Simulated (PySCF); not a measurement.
Compound: C3H6Si.
InChI=1S/C3H6Si/c1-2-3-4/h1H,3H2,4H3

The closed-shell ground state was solved at several levels (PySCF, density fitting, gas phase, non-relativistic). Geometry: PBE0-D3(BJ)/def2-SVP; no solvent, vibrations or thermal averaging.

| level | basis functions | HOMO (eV) | LUMO (eV) | gap (eV) | dipole (D) |
| --- | --- | --- | --- | --- | --- |
| KT3/pcSseg-2 | 235 | -6.33 | -0.63 | 5.70 | 0.69 |
| PBE0/cc-pVDZ | 90 | -7.32 | 0.94 | 8.26 | 0.64 |
| BHandHLYP/pcSseg-2 | 235 | -8.51 | 0.83 | 9.34 | 0.69 |
| HF/pcSseg-2 | 235 | -10.10 | 2.52 | 12.62 | 0.67 |
| PBE/pcSseg-2 | 235 | -6.32 | -0.54 | 5.78 | 0.72 |
| PBE0/STO-3G | 30 | -5.36 | 5.25 | 10.61 | 0.81 |
| BLYP/pcSseg-2 | 235 | -6.17 | -0.46 | 5.71 | 0.71 |

What might PBE0/pcSseg-0 (52 basis functions) give for the same quantities?

HOMO -7.59 eV, LUMO 0.96 eV, gap 8.55 eV, dipole 0.56 D.

How much does the basis alone move the frontier levels among the 3 PBE0 rows (the withheld one included)?

The HOMO by 2.23 eV and the LUMO by 4.31 eV. By rising basis size (HOMO, LUMO in eV): STO-3G -5.36, 5.25; pcSseg-0 -7.59, 0.96; cc-pVDZ -7.32, 0.94.

In the pcSseg-2 basis, how does the gap go with the fixed share of exact exchange?

KT3 (0 %) 5.70 eV; BLYP (0 %) 5.71 eV; PBE (0 %) 5.78 eV; BHandHLYP (50 %) 9.34 eV; HF (100 %) 12.62 eV. Each rise in the share widens the gap here.

How far do the dipole and the HOMO energy spread over the levels?

The dipole runs from 0.56 to 0.81 D (mean 0.69 D) and the HOMO from -10.10 to -5.36 eV.

Run times: 8 timed runs behind this (inputs of 10 atoms) took 2.1 to 44 s of wall time each (median 27 s), on one thread of Arm Neoverse N1 or Arm Neoverse V2. Of these: PBE0/pcSseg-0 NMR shielding, 2.1 s; PBE0/cc-pVDZ NMR shielding, 3.9 s; PBE/pcSseg-2 NMR shielding, 42 s; KT3/pcSseg-2 NMR shielding, 44 s. The times give a sense of scale, and aren't a controlled comparison. The hosts were shared with other jobs, which can slow a run.
